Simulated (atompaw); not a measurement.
**Scattering properties, PAW (atompaw) potential for silicon**

Si, PAW, made with atompaw 4.2.0.5 (PBEsol, scalar-relativistic). Core [Ne], reference 3s1.5 3p2.5. Waves: 3s (bound): rc 2.45 bohr; 3s channel at 0.95 Ry: rc 2.45 bohr; 3p (bound): rc 2.45 bohr; 3p channel at 0.4 Ry: rc 2.45 bohr; 3d channel at 0.1 Ry: rc 2.45 bohr; 3d channel at 2.4 Ry: rc 2.15 bohr. Local part: troulliermartins scheme with l = 3 at 1 Ry, radius 2.00 bohr. Core correction: smooth core density matched at 1.75 bohr. Augmentation charge: sinc compensation charge, radius 1.75 bohr; PAW radius 2.45 bohr; waves and projectors: custom polynom vanderbiltortho.

The phase is arctan(r·u′/u) with u = r·R(r), unwrapped; energies in Ry, scanned from -3 to 5 Ry. A pole is an energy at which the radial function vanishes at the test radius. The pseudo phase is shifted by a multiple of π to meet the all-electron one at the reference energy, and phase errors are pseudo minus all-electron; the curves can meet again beyond the range given. Levels narrower than the energy grid can be missing from the lists of poles.

```csv
channel,radius (bohr),reference energy (Ry),"poles, all-electron","poles, pseudo",unbroken range about the reference energy with phases within 0.05 rad,phase error 1 Ry above the reference energy (rad)
s,2.46,-0.82,0.35,0.35,the whole range,-0.000
p,2.46,-0.32,1.24,1.24,below 4.0,-0.000
d,2.46,0.10,2.22,2.22,below 4.5,+0.000
```

Phases in the p channel:

```tsv
E (Ry)	all-electron	pseudo
-3.00	1.299	1.299
-2.76	1.283	1.283
-2.52	1.264	1.264
-2.28	1.240	1.240
-2.04	1.211	1.211
-1.80	1.172	1.172
-1.56	1.121	1.121
-1.32	1.046	1.046
-1.08	0.931	0.931
-0.84	0.734	0.734
-0.60	0.363	0.363
-0.36	-0.249	-0.249
-0.12	-0.815	-0.815
0.12	-1.134	-1.134
0.36	-1.309	-1.309
0.60	-1.415	-1.415
0.84	-1.488	-1.488
1.08	-1.541	-1.542
1.32	-1.584	-1.585
1.56	-1.621	-1.621
1.80	-1.654	-1.655
2.04	-1.686	-1.687
2.28	-1.718	-1.719
2.52	-1.753	-1.754
2.76	-1.791	-1.793
3.00	-1.837	-1.841
3.24	-1.895	-1.901
3.48	-1.972	-1.983
3.72	-2.084	-2.105
3.96	-2.259	-2.304
4.20	-2.557	-2.653
4.44	-3.038	-3.202
4.68	-3.582	-3.738
4.92	-3.962	-4.071
```

The atompaw run behind this took 1.9 s of wall time on one thread (processor not recorded).
